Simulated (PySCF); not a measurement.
HOZn, SMILES [Zn+][OH], charge +1. Atoms are numbered in the order given.

```xyz
3

Zn    -0.0063     0.4193     0.0000
O      0.1170    -1.3477     0.0000
H     -0.7460    -1.7981     0.0000
```
Charge +1, spin multiplicity 1.

Coordinates come from a B3LYP-D3(BJ)/def2-TZVP optimisation. The multiplicity is an assumed one; other spin states were not compared. The isomer is the one that the SMILES or the coordinates give; other isomers of the formula were not compared.

Level of theory: CAM-B3LYP/def2-TZVPD in PySCF.

Mulliken values depend strongly on the basis, most of all with diffuse functions as here. ESP charges are fitted to the potential on shells at 1.4 to 2.0 van der Waals radii. Atomic charges (e):

```json
[
 {"atom": "Zn1", "ESP fit": "1.32", "meta-Löwdin": "…", "IAO": "1.51", "Mulliken": "0.95"},
 {"atom": "O2", "ESP fit": "-0.67", "meta-Löwdin": "…", "IAO": "-0.91", "Mulliken": "-0.33"},
 {"atom": "H3", "ESP fit": "0.35", "meta-Löwdin": "…", "IAO": "0.40", "Mulliken": "0.38"}
]
```

Q: Complete the blanks. (The exact figures need the calculation; the answer reports its results.)

A: 
- Zn1, meta-Löwdin: 1.46
- O2, meta-Löwdin: -0.84
- H3, meta-Löwdin: 0.38
